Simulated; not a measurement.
The numbers below are computed, except where a source is named.
Coulomb parameter of the 6d shell of the seaborgium ion Sg+ in the model configuration [Rn] 5f14 6d3.5 7s1.5, as a second difference U = [E(n + 0.5) + E(n - 0.5) - 2 E(n)] / (0.5)^2 with all orbitals relaxed. "Bare": the charge of the atom changes with n. "Screened": the 7s shell takes up the change at fixed total charge, which measures U(6d,6d) + U(7s,7s) - 2 U(6d,7s). Code: a radial shooting solver on a logarithmic mesh with Libxc functionals. Model: Dirac Kohn-Sham, BLYP, spin-unpolarised, spherical densities, point nucleus; open shells are shared between the two j in proportion to 2j + 1.

\begin{tabular}{lrr}
case & configuration & E - E(n) (eV) \\ \hline
start & [Rn] 5f14 6d3.5 7s1.5 & 0.000 \\
bare +0.5 & [Rn] 5f14 6d4 7s1.5 & -4.567 \\
bare -0.5 & [Rn] 5f14 6d3 7s1.5 & 6.746 \\
screened +0.5 & [Rn] 5f14 6d4 7s1 & 1.347 \\
screened -0.5 & [Rn] 5f14 6d3 7s2 & -1.263 \\
\end{tabular}

U(bare) = 8.717 eV, U(screened by 7s) = 0.334 eV.

Time and hardware: 5 timed runs behind this took 0.31 s of wall time each, on one thread of Arm Neoverse N1. The hosts were shared with other jobs, which can slow a run.
